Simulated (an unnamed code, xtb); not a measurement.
One start, two levels: Sn(Me)Cl3 (intended: SMILES [CH3][Sn]([Cl])([Cl])[Cl]), torsions set: H6-C1-Sn2-Cl3 = 180 deg.

```xyz
8

C      0.2513    -0.9607     0.8611
Sn    -0.1749     0.6555    -0.5963
Cl    -2.4478     0.8964    -1.0090
Cl     0.5803     2.7225     0.1595
Cl     0.8451     0.2862    -2.6478
H      1.3244    -1.0045     0.9946
H     -0.2482    -0.7078     1.7892
H     -0.1301    -1.8875     0.4487
```
Charge 0, spin multiplicity 1.

With GFN2-xTB as run in xtb the first stationary point (very flat minimum (lowest mode 12 cm⁻¹; its symmetry is not resolved)) lies 0.000 eV below the start; the intended bonds are there; point group C3v.

### Question
What does PBE-D3(BJ)/def2-TZVP with def2 ECPs, restricted in the unnamed code give from the same start?

### Answer
The same connectivity: the first stationary point (minimum) lies 0.047 eV below the start; the intended bonds are there; point group C3v.
Bond lengths (Å): C1–Sn2 2.138, C1–H6 1.095, C1–H7 1.095, C1–H8 1.095, Sn2–Cl3 2.335, Sn2–Cl4 2.335, Sn2–Cl5 2.335; angles (°): Sn2–C1–H6 108.0, Sn2–C1–H7 108.0, Sn2–C1–H8 108.0, H6–C1–H7 110.9, H6–C1–H8 110.9, H7–C1–H8 110.9, C1–Sn2–Cl3 111.9, C1–Sn2–Cl4 111.9, C1–Sn2–Cl5 111.9, Cl3–Sn2–Cl4 107.0, Cl3–Sn2–Cl5 107.0, Cl4–Sn2–Cl5 107.0.  Bonds are judged by distance (1.2 times the sum of covalent radii, 1.32 for bridging hydrogen, 1.5 where pieces are held stiffly; atoms across a flat four-ring of two O, N, S or halogen bridges, and doubly bridged s-block atoms, are not joined).
